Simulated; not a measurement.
All-electron atom: the platinum ion Pt3+ in [Kr] 4d10 4f14 5s2 5p5 5d8 (not the ground configuration).

All-electron calculation, scalar-relativistic Kohn-Sham, LDA (Slater exchange, VWN5 correlation), spin-polarised, spherical densities, point nucleus; open shells are filled with parallel spins first (spin-orbit coupling, left out, can overturn this in heavy ions). Program: a radial shooting solver on a logarithmic mesh with Libxc functionals.

Energy parts (eV):
| part | energy |
|---|---|
| total | -500665.30 |
| kinetic | 558387.69 |
| electron-nucleus | -1241711.45 |
| Hartree | 191983.37 |
| exchange-correlation | -9324.91 |

Orbitals (lengths in bohr, moments of r in powers of bohr):
orbital,occ.,eigenvalue (eV),<r^4>,<r^2>
1s up,1,-78415.21,4.523e-07,0.0004064
1s down,1,-78415.07,4.523e-07,0.0004064
2s up,1,-13808.70,0.00006665,0.006206
2s down,1,-13808.46,0.00006665,0.006206
2p up,3,-11976.02,0.00005369,0.005204
2p down,3,-11975.78,0.00005369,0.005204
3s up,1,-3272.733,0.002420,0.04009
3s down,1,-3272.561,0.002420,0.04009
3p up,3,-2739.166,0.002646,0.04110
3p down,3,-2738.980,0.002646,0.04110
3d up,5,-2159.889,0.002034,0.03403
3d down,5,-2159.671,0.002034,0.03403
4s up,1,-732.9829,0.05480,0.1947
4s down,1,-732.6560,0.05476,0.1946
4p up,3,-557.9602,0.07328,0.2223
4p down,3,-557.6165,0.07316,0.2222
4d up,5,-345.4657,0.1025,0.2538
4d down,5,-345.0571,0.1021,0.2534
5s up,1,-140.4262,1.454,1.002
5s down,1,-138.5161,1.448,0.9993
4f up,7,-109.1494,0.2176,0.3233
4f down,7,-108.5798,0.2133,0.3208
5p up,3,-93.8749,2.648,1.331
5p down,2,-91.8016,2.662,1.332
5d up,5,-41.0597,10.02,2.461
5d down,3,-39.1555,10.70,2.527

The highest occupied level is 5d down at -39.155 eV. Summed over all electrons, <r^2> = 38.02 bohr^2, which gives a Langevin (diamagnetic) susceptibility term of -30.1 x 10^-6 cm^3/mol. The density falls to 0.001 e/bohr^3 at r = 3.33 bohr. Spin moment in Bohr magnetons: 3.

Run time: the calculation behind this needed 0.29 s of wall time on one thread (processor not recorded).
